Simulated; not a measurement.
A nudged elastic band was laid between two geometries of C5H13Al + H2 (21 atoms, charge 0, multiplicity 1).

Level of theory: RKS PBE/6-31G*.

```yaml
movable_images: 5
climbing_image: yes
spring: 5.0 eV/Å²
optimiser: quadratic models (default)
start_path: through a guess of the saddle point
force_threshold: 0.03 eV/Å
iteration_limit: 60
end_points: relaxed
```

First end point:

```xyz
21
Properties=species:S:1:pos:R:3
Al -0.063 0.319 0.116
C -0.159 0.609 2.077
H -1.081 0.202 2.529
H 0.703 0.172 2.612
H -0.147 1.693 2.307
C 1.689 0.359 -0.831
H 1.731 -0.506 -1.526
H 1.683 1.241 -1.507
C 2.955 0.390 0.049
H 3.885 0.428 -0.549
H 2.965 1.269 0.719
H 3.025 -0.503 0.697
C -1.747 0.120 -0.932
H -2.382 -0.639 -0.431
H -2.320 1.065 -0.818
C -1.601 -0.219 -2.428
H -2.578 -0.288 -2.944
H -1.005 0.541 -2.964
H -1.089 -1.187 -2.580
H 0.245 -2.597 0.298
H 0.184 -2.388 1.018
```

Last end point:

```xyz
21
Properties=species:S:1:pos:R:3
Al 0.263 -0.958 -0.501
C -0.181 -0.376 2.473
H -1.158 0.125 2.413
H 0.123 -0.484 3.526
H 0.580 0.234 1.958
C 2.147 -0.327 -0.577
H 2.740 -0.871 0.185
H 2.555 -0.691 -1.545
C 2.389 1.191 -0.459
H 3.458 1.457 -0.573
H 1.829 1.756 -1.225
H 2.066 1.583 0.523
C -1.291 0.195 -0.966
H -2.150 -0.064 -0.317
H -1.064 1.259 -0.763
C -1.708 0.029 -2.447
H -2.590 0.646 -2.703
H -0.900 0.329 -3.140
H -1.970 -1.017 -2.687
H 0.009 -2.545 -0.302
H -0.256 -1.389 2.038
```

Which bonds break or form, and what moves?

Bonds broken: Al1–C2, H20–H21. Bonds formed: Al1–H20, C2–H21. C5H13Al + H2 becomes C4H11Al + CH4.

Give the energies along the band, and the barrier.

The run converged. The highest image is number 3 of 0 to 6, 0.97 eV above the first end and 1.35 eV above the last; the last end lies 0.38 eV below the first. A vibrational analysis at the climbing image gives one clearly imaginary mode, 1191i cm⁻¹: a first-order saddle point. The orbitals stay closed-shell, which can raise the energy where a bond breaks towards radicals; this wasn't checked here.

```csv
image,path coordinate (Å),energy (eV),Al1–C2 (Å),H20–H21 (Å),Al1–H20 (Å)
0,0.00,0.00,1.98,0.75,2.94
1,2.17,0.01,1.98,0.75,3.09
2,4.33,0.02,1.99,0.75,2.85
3,6.50,0.97,2.17,1.06,1.78
4,7.37,-0.21,2.64,1.92,1.63
5,8.24,-0.37,2.97,2.44,1.62
6,9.11,-0.38,3.06,2.62,1.62
```

What is the geometry of the highest image?


```xyz
21
Properties=species:S:1:pos:R:3
Al 0.106 -0.482 -0.051
C -0.141 -0.380 2.104
H -1.179 -0.338 2.473
H 0.478 -0.936 2.830
H 0.252 0.658 2.120
C 2.031 -0.323 -0.503
H 2.599 -1.037 0.124
H 2.194 -0.656 -1.547
C 2.602 1.100 -0.323
H 3.679 1.153 -0.571
H 2.088 1.835 -0.969
H 2.498 1.458 0.718
C -1.491 0.317 -0.915
H -2.393 -0.082 -0.412
H -1.499 1.405 -0.705
C -1.594 0.087 -2.438
H -2.488 0.571 -2.873
H -0.717 0.490 -2.975
H -1.656 -0.988 -2.685
H -0.244 -2.188 0.320
H -0.233 -1.582 1.191
```

What are the harmonic wavenumbers there?

1191i, 28, 49, 68, 87, 102, 127, 198, 216, 262, 303, 384, 452, 517, 621, 629, 660, 685, 731, 918, 929, 948, 950, 978, 1004, 1011, 1198, 1203, 1226, 1228, 1234, 1234, 1391, 1392, 1433, 1434, 1443, 1474, 1483, 1483, 1492, 1494, 1607, 1930, 2953, 2956, 2960, 2963, 2964, 2996, 3002, 3021, 3024, 3036, 3038, 3042, 3086 cm⁻¹.

Run time: 4.4 min on 4 threads of Arm Neoverse V2 (shared host), peak memory 0.2 GiB.
